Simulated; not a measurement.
SZn (SMILES [S]=[Zn]), singlet, at a GFN2-xTB geometry (such geometries of metal compounds can be far from the true shape); B3LYP/def2-TZVP run with an electronic-structure code.

Starting point, a job that works:

The input:
Input:
```yaml
crystal:
  periodic: [false, false, false]
  atoms:
    - {symbol: Zn, position_ang: [-0.00000000, -0.00000000, -0.71518296]}
    - {symbol: S, position_ang: [0.00000000, 0.00000000, 1.34096805]}
basis:
  gaussian:
    orbitals: def2-TZVP
hamiltonian:
  xc: b3lyp
```

It converges to -2177.63009 Eh.

Edit:
Input:
```diff
   gaussian:
-    orbitals: def2-TZVP
+    orbitals_basis: def2-TZVP
 hamiltonian:
```

Problem. What does the program do after this edit?

Solution. A key is misspelt. The program stops before any SCF cycle: `Error: YAML parse error: error: line 8 column 5: unknown field 'orbitals_basis', expected one of orbitals, fitting, final_grid, nuclear_model, ghost_atoms, point_charges, symmetry_tolerance_ang, pivot_positions_ang, initial_orbitals, maximum_overlap, occupatio`.

Edit:
Input:
```diff
 hamiltonian:
-  xc: b3lyp
+  xc: b3lypx
```

Problem. Predict the outcome of the edited job.

Solution. The functional is misspelt as b3lypx. The program stops before any SCF cycle: `Error: YAML parse error: error: line 10 column 7: hamiltonian.xc: unknown variant 'b3lypx', expected one of 'lda', 'lda-pw', 'pw92', 'pbe', 'pbesol', 'rpbe', 'revpbe', 'blyp', 'pbe0', 'revpbe0', 'b3lyp', 'b3lyp5', 'hse06', 'wpbeh', 'hiss', 'lc_wpbe', 'cam_b3ly`.

Edit:
```diff
   xc: b3lyp
+magnetization: {spin_polarized: true, initial_magnetization: 2}
```

Problem. What happens when this is run?

Solution. 2 unpaired electrons were typed, another state of the same parity. The run ends without an error, but with the wrong result: -2177.61142 Eh against -2177.63009 Eh for the correct input (11.71 kcal/mol). Signs: <S^2> 2.01 in place of 0.00.

Edit:
Input:
```diff
   atoms:
-    - {symbol: Zn, position_ang: [-0.00000000, -0.00000000, -0.71518296]}
-    - {symbol: S, position_ang: [0.00000000, 0.00000000, 1.34096805]}
+    - {symbol: Zn, position_ang: [-0.00000000, -0.00000000, -1.35149992]}
+    - {symbol: S, position_ang: [0.00000000, 0.00000000, 2.53406236]}
 basis:
```

Problem. What does the program do after this edit?

Solution. Coordinates in bohr were typed under position_ang. The run ends without an error, but with the wrong result: -2177.53703 Eh against -2177.63009 Eh for the correct input (58.39 kcal/mol).
